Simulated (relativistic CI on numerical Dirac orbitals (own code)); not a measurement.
Np LXII: computed level list

Computed by Dirac-Coulomb-Breit CI, separate exchange-only KLI orbitals for each configuration, QED by a radiative potential, unscaled Slater integrals (own radial code, finite nucleus).

Configurations in the expansion (outside the closed core [Ar] 3d10): 4s²4p², 4s4p³, 4s²4p4d, 4p⁴, 4s²4d², 4s²4p4f, 4s4p²4d, 4s²4f², 4s4p²4f, 4p²4d², 4s²4d4f, 4p³4d, 4s4p4d², 4p²4f², 4p³4f, 4s4p4d4f, 4s4p4f², 4p²4d4f, 4s²4d5s, 4s²4p5s, 4s²4f5s, 4s²4p5p, 4p³5s, 4s4p4d5s, 4s²4p5d, 4s4p²5s, 4s4p4f5s, 4p²4d5s, 4s²4p5f, 4s4p²5p, 4s²4p5g, 4p²4f5s, 4s²5s², 4s4p²5d, 4s4p²5f, 4s²4p6s. Levels of other configurations are missing.

```
No.    Configuration  Term  J   E (Ry)   %  Landé g
 41  4s4p²(1S)<2S>4f   ³F°  3  75.0892  29    1.062
 42  4s4p²(1D)<2D>4d    ³G  4  75.4079  32    1.156
 43  4s4p²(3P)<2P>4d    ³F  2  76.1758  63    0.916
 44  4s4p²(3P)<4P>4d    ³D  3  76.5268  30    1.218
 45  4s4p²(1D)<2D>4d    ³P  1  76.6059  21    1.330
 46  4s4p²(1S)<2S>4f   ³F°  4  76.6216  38    1.254
 47  4s4p²(1D)<2D>4d    ³D  2  76.7201  31    1.375
 48  4s4p²(3P)<2P>4d    ³D  1  76.8543  39    1.154
 49  4s4p²(1D)<2D>4d    ³G  3  76.8958  38    1.000
 50  4s4p²(3P)<4P>4f   ³G°  3  77.0023  26    1.008
 51  4s4p²(1D)<2D>4d    ³D  1  78.2004  43    0.978
 52  4s4p²(3P)<2P>4d    ³F  2  78.4967  32    0.987
 53  4s4p²(1D)<2D>4d    ³P  0  78.5135  72         
 54  4s4p²(3P)<4P>4d    ⁵D  4  78.9137  47    1.386
 55  4s4p²(1D)<2D>4d    ³G  5  80.0213  61    1.266
 56  4s4p²(3P)<4P>4d    ³P  2  80.0985  36    1.372
 57  4s4p²(3P)<4P>4d    ³F  3  80.6925  42    1.263
 58  4s4p²(1D)<2D>4d    ³D  3  81.1636  61    1.300
 59  4s4p²(3P)<4P>4d    ³P  1  81.2170  37    1.154
 60  4s4p²(1D)<2D>4d    ¹G  4  81.3888  40    1.154
 61  4s4p²(1D)<2D>4d    ¹D  2  81.4583  33    1.104
 62  4s4p²(3P)<2P>4d    ³D  3  81.9075  42    1.235
 63  4s4p²(3P)<2P>4d    ³F  4  82.0768  56    1.170
 64  4s4p²(3P)<4P>4d    ³D  1  82.1692  39    0.916
 65  4s4p²(1D)<2D>4d    ³S  1  82.8132  29    1.344
 66  4s4p²(3P)<4P>4d    ³P  0  82.8700  50         
 67  4s4p²(3P)<2P>4d    ³D  2  82.9416  43    1.136
 68           4s²4d²    ³F  2  83.0693  58    0.822
 69  4s4p²(1D)<2D>4d    ¹F  3  83.0973  44    1.064
 70  4s4p²(3P)<2P>4d    ³P  2  83.3320  41    1.174
 71           4s²4d²    ³P  0  84.0036  60         
 72       4s4p³(2P°)   ³P°  2  84.0904  50    1.456
 73       4s4p³(2P°)   ¹P°  1  85.7400  36    1.183
 74           4s²4d²    ³F  3  87.2672  64    1.049
 75           4s²4d²    ¹G  4  87.4045  46    1.041
 76       4p³(2P°)4d   ³D°  2  87.4144  29    1.022
 77       4p³(2P°)4d   ³P°  0  87.7784  59         
 78           4s²4d²    ³P  2  87.8148  32    1.079
 79       4p³(2P°)4d   ³D°  1  88.0866  33    1.092
 80       4p³(2P°)4d   ³F°  3  88.1927  27    1.079
 81           4s²4d²    ³P  1  88.2066  92    1.484
 82           4s²4d²    ³F  3  88.3714  28    1.004
 83          4s²4p4f    ³D  2  88.6274  38    0.990
 84          4s²4p4f    ³D  1  88.7221  97    0.503
 85          4s²4p4f    ³F  4  89.1224  47    1.134
```

Energies count from the lowest computed level; ° marks odd parity. Percentages are summed over parent terms; the parents shown are those of the largest component, closed shells are left out there, and <> holds an intermediate term.

The mean weight of the leading LS term, summed over parents, in these 45 levels is 44 %, and that of the leading jj configuration (from the same eigenvectors) 90 %, so the LS labels are nominal.

At this charge energies of transitions that change n are usually good to better than 1 %, and those within a shell (Δn = 0) to a few per cent.

LS names give the leading component of a level, which can be under half, so a name can repeat, a term be missing and a line seem to break the LS rules.

The run behind this took 3.8 s of wall time on one thread (processor not recorded).
